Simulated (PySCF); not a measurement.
**Assigning NMR signals**

Bonds (- single, = double, # triple, : aromatic): C1-C2 1.462 Å, C2=C3 1.327 Å, C3-F4 1.307 Å, C3-C5 1.430 Å, C5=C6 1.320 Å, C6-C7 1.488 Å, C7-F8 1.340 Å, C7-F9 1.351 Å, C7-F10 1.350 Å, C5-C2 1.461 Å. C1 carries H11, H12, H13; C6 carries H14. Stereochemistry as in CC1=C(F)C/1=C\C(F)(F)F.

PySCF 2.14 calculation with σ from GIAO-PBE0/pcSseg-1 and geometry from GFN2-xTB; no relativistic terms, one computed conformer, equivalent nuclei averaged, gas phase.

Shifts are taken against calculated references (same method and geometry level): TMS for ¹³C, ¹H.

Question: Assign these signals to the numbered atoms. ¹³C{¹H} NMR (computed): δ 161.6, 135.2, 130.4, 116.4, 73.2, 9.4.

Answer: 
161.6 → C3, fully substituted alkene carbon: as expected for a trigonal carbon in a double bond
135.2 → C7, CF3 carbon: 3 electronegative neighbours deshield it
130.4 → C5, fully substituted alkene carbon: an sp2 carbon of a C=C bond
116.4 → C2, fully substituted alkene carbon
73.2 → C6, alkene CH
9.4 → C1, allylic methyl carbon: a saturated carbon with 1 carbon neighbour and no heteroatom attached

Question: Assign these signals to the numbered atoms. ¹H NMR (500 MHz, computed): δ 4.33 (m, 1H), 2.24 (s, 3H).

Answer: 
```tsv
δ (ppm)	atoms	environment	reason
4.33	H14	hydrogen on an alkene CH	olefinic region
2.24	H11/H12/H13	hydrogen on an allylic methyl carbon	allylic position
```

Splittings by ¹⁹F in the carbon and heteronuclear signals aren't shown, as no couplings were computed. Shifts are as computed. Against solution values, carbons near 30 ppm lie about +3 ppm off and those near 130 ppm about +5 ppm. Of 1211 compounds with measured shifts, 218 miss one by over three times the rms of a fit or turn the order of signals round; such compounds aren't used in these exercises. Multiplicities follow the n + 1 count of equivalent neighbours, as no J values were calculated; m marks all less simple cases, F and P coupling included.

Time and hardware: the PBE0/pcSseg-1 NMR shielding run behind this (14 atoms in its input) needed 33 s of wall time on one thread of Arm Neoverse V1, with a peak memory of 0.76 GiB. The host was shared with other jobs.
